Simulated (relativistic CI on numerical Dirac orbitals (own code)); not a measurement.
**Electric-dipole transitions in Md²⁸⁺**

These numbers are calculated, not measured: Dirac-Coulomb-Breit CI, orbitals from a KLI potential per configuration, a model potential for QED, unscaled Slater integrals (own radial code, finite nucleus).

CI space (outside the closed core [Kr] 4d10 4f14): 5s2.5p6.5d5, 5s2.5p6.5d4.5f, 5s2.5p5.5d6, 5s2.5p6.5d4.6s, 5s2.5p6.5d4.5g, 5s.5p6.5d6, 5s2.5p5.5d5.5f, 5s2.5p6.5d4.6p, 5s2.5p6.5d3.5f.6s, 5s2.5p5.5d5.5g, 5s.5p6.5d5.5f, 5s2.5p6.5d3.6s.6p, 5s2.5p6.5d4.6d, 5s2.5p6.5d4.7s, 5s2.5p6.5d3.6s2, 5s2.5p6.5d2.5f.6s2, 5s2.5p6.5d2.5g.6s2, 5s2.5p5.5d3.5f.6s2, 5p6.5d7, 5p5.5d8, 5p5.5d7.5f. Double excitations out of closed p, d and f shells are left out; levels of such configurations are missing from the list, as are those of other unlisted configurations, and high levels can miss mixing partners. These lack a partner that the ground configuration has and come out too high: 5s2.5p5.5d5.5g.

```tsv
λ vac (nm)	Lower	Upper	A (s⁻¹)	log gf	S velocity/length
6.0058	5s2.5p6.5d5 4G_7/2 [3]	5s2.5p6.5d4.5f 2G°_9/2 [399]	1.76e+12	0.98	0.81
6.0180	5s2.5p6.5d5 2H_11/2 [5]	5s2.5p6.5d4.5f 2I°_13/2 [400]	5.17e+12	1.59	0.83
6.0209	5s2.5p6.5d5 4P_5/2 [1]	5s2.5p6.5d4.5f 2F°_7/2 [248]	2.72e+12	1.07	0.79
6.0223	5s2.5p6.5d5 6S_5/2 [2]	5s2.5p6.5d4.5f 2F°_7/2 [364]	3.85e+11	0.22	0.81
6.0292	5s2.5p6.5d5 6S_5/2 [2]	5s2.5p6.5d4.5f 2D°_3/2 [360]	7.94e+11	0.24	0.78
6.0323	5s2.5p6.5d5 6S_5/2 [2]	5s2.5p6.5d4.5f 4D°_7/2 [358]	1.67e+12	0.86	0.80
6.0381	5s2.5p6.5d5 4D_3/2 [4]	5s2.5p6.5d4.5f 2P°_3/2 [397]	1.07e+12	0.37	0.77
6.0416	5s2.5p6.5d5 4P_5/2 [1]	5s2.5p6.5d4.5f 4D°_7/2 [242]	2.65e+11	0.07	0.79
6.0480	5s2.5p6.5d5 4P_5/2 [1]	5s2.5p6.5d4.5f 4P°_5/2 [241]	4.46e+12	1.17	0.77
6.0501	5s2.5p6.5d5 6S_5/2 [2]	5s2.5p6.5d4.5f 6P°_3/2 [355]	2.76e+12	0.78	0.79
6.0557	5s2.5p6.5d5 4G_7/2 [3]	5s2.5p6.5d4.5f 4G°_7/2 [390]	2.24e+12	0.99	0.78
6.0615	5s2.5p6.5d5 2G_9/2 [6]	5s2.5p6.5d4.5f 2G°_9/2 [399]	2.19e+12	1.08	0.78
6.0621	5s2.5p6.5d5 4G_7/2 [3]	5s2.5p6.5d4.5f 4F°_5/2 [386]	5.57e+11	0.27	0.74
6.0739	5s2.5p6.5d5 4P_5/2 [1]	5s2.5p6.5d4.5f 2P°_3/2 [235]	7.33e+11	0.21	0.76
6.0790	5s2.5p6.5d5 4D_3/2 [4]	5s2.5p6.5d4.5f 4F°_5/2 [386]	1.62e+12	0.73	0.79
6.0807	5s2.5p6.5d5 4P_5/2 [1]	5s2.5p6.5d4.5f 2D°_3/2 [233]	3.43e+12	0.88	0.77
6.0823	5s2.5p6.5d5 6S_5/2 [2]	5s2.5p6.5d4.5f 6P°_5/2 [345]	3.30e+12	1.04	0.78
6.0866	5s2.5p6.5d5 4D_3/2 [4]	5s2.5p6.5d4.5f 2P°_1/2 [382]	2.08e+12	0.36	0.76
6.0915	5s2.5p6.5d5 4G_7/2 [3]	5s2.5p6.5d4.5f 2D°_5/2 [376]	1.25e+12	0.62	0.79
6.0933	5s2.5p6.5d5 4G_7/2 [3]	5s2.5p6.5d4.5f 2F°_5/2 [375]	1.08e+12	0.56	0.78
6.0983	5s2.5p6.5d5 4P_5/2 [1]	5s2.5p6.5d4.5f 2F°_7/2 [226]	7.22e+11	0.51	0.79
6.1085	5s2.5p6.5d5 4D_3/2 [4]	5s2.5p6.5d4.5f 2D°_5/2 [376]	7.16e+11	0.38	0.77
6.1099	5s2.5p6.5d5 2D_5/2 [7]	5s2.5p6.5d4.5f 2P°_3/2 [397]	2.34e+12	0.72	0.76
6.1104	5s2.5p6.5d5 4D_3/2 [4]	5s2.5p6.5d4.5f 2F°_5/2 [375]	5.59e+11	0.27	0.78
6.1109	5s2.5p6.5d5 2H_11/2 [5]	5s2.5p6.5d4.5f 4G°_11/2 [374]	1.59e+12	1.03	0.76
6.1120	5s2.5p6.5d5 4P_5/2 [1]	5s2.5p6.5d4.5f 4D°_7/2 [222]	7.28e+11	0.51	0.79
6.1123	5s2.5p6.5d5 2G_9/2 [6]	5s2.5p6.5d4.5f 4G°_7/2 [390]	1.24e+12	0.74	0.76
6.1226	5s2.5p6.5d5 4G_7/2 [3]	5s2.5p6.5d4.5f 4F°_9/2 [362]	2.19e+12	1.09	0.79
6.1226	5s2.5p6.5d5 2D_5/2 [7]	5s2.5p6.5d4.5f 2F°_7/2 [393]	8.18e+11	0.57	0.78
6.1279	5s2.5p6.5d5 4D_3/2 [4]	5s2.5p6.5d4.5f 2F°_5/2 [368]	3.65e+11	0.09	0.80
6.1320	5s2.5p6.5d5 2H_11/2 [5]	5s2.5p6.5d4.5f 4G°_11/2 [366]	2.06e+12	1.14	0.76
6.1399	5s2.5p6.5d5 2H_11/2 [5]	5s2.5p6.5d4.5f 4F°_9/2 [362]	1.03e+12	0.77	0.76
6.1580	5s2.5p6.5d5 2F_7/2 [9]	5s2.5p6.5d4.5f 2F°_7/2 [393]	2.02e+12	0.96	0.75
6.1726	5s2.5p6.5d5 2G_9/2 [6]	5s2.5p6.5d4.5f 4G°_11/2 [366]	4.78e+11	0.52	0.81
6.1805	5s2.5p6.5d5 2G_9/2 [6]	5s2.5p6.5d4.5f 4F°_9/2 [362]	5.86e+11	0.53	0.75
6.1875	5s2.5p6.5d5 2F_7/2 [9]	5s2.5p6.5d4.5f 4F°_5/2 [386]	8.64e+11	0.47	0.74
6.1902	5s2.5p6.5d5 2G_9/2 [6]	5s2.5p6.5d4.5f 4D°_7/2 [358]	8.13e+11	0.57	0.76
6.5172	5s2.5p6.5d5 6S_5/2 [2]	5s2.5p6.5d4.5f 2F°_7/2 [248]	2.43e+11	0.09	0.79
6.6242	5s2.5p6.5d5 6S_5/2 [2]	5s2.5p6.5d4.5f 4D°_7/2 [222]	2.36e+11	0.09	0.78
6.7337	5s2.5p6.5d5 2H_11/2 [5]	5s2.5p6.5d4.5f 4H°_9/2 [231]	1.99e+11	0.13	0.73
6.9458	5s2.5p6.5d5 4G_11/2 [13]	5s2.5p6.5d4.5f 4F°_9/2 [312]	4.21e+11	0.48	0.76
6.9670	5s2.5p6.5d5 4G_9/2 [14]	5s2.5p6.5d4.5f 4F°_9/2 [312]	3.70e+11	0.43	0.74
6.9799	5s2.5p6.5d5 4G_11/2 [13]	5s2.5p6.5d4.5f 2H°_11/2 [306]	3.43e+11	0.48	0.76
7.0449	5s2.5p6.5d5 2I_13/2 [15]	5s2.5p6.5d4.5f 2H°_11/2 [306]	6.19e+11	0.74	0.77
7.3710	5s2.5p6.5d5 2H_11/2 [5]	5s2.5p6.5d4.5f 2K°_13/2 [124]	1.42e+11	0.21	0.79
```

Terms are leading LS components. Brackets give the number of a level in order of energy, since labels repeat. The list gives strong lines, with weight on those to low levels, among the lowest 400 of 10734 levels, so that lines to higher ones, which can be the strongest, are missing. Levels whose partners in the same complex of configurations lie outside the list can be far off, and so can their lines. Rates are taken at the computed energies, electric ones in the length gauge. A velocity-to-length ratio far from 1 marks an uncertain rate.

At this charge energies of transitions that change n are usually good to better than 1 %, and those within a shell (Δn = 0) to a few per cent. Terms inside the open d or f shell come out 10 to 20 % too wide with unscaled integrals.

LS names give the leading component of a level, which can be under half, so a name can repeat, a term be missing and a line seem to break the LS rules.

The calculation behind this took 20 s of wall time on one thread of Arm Neoverse V2. The host was shared with other jobs, which can slow a run.
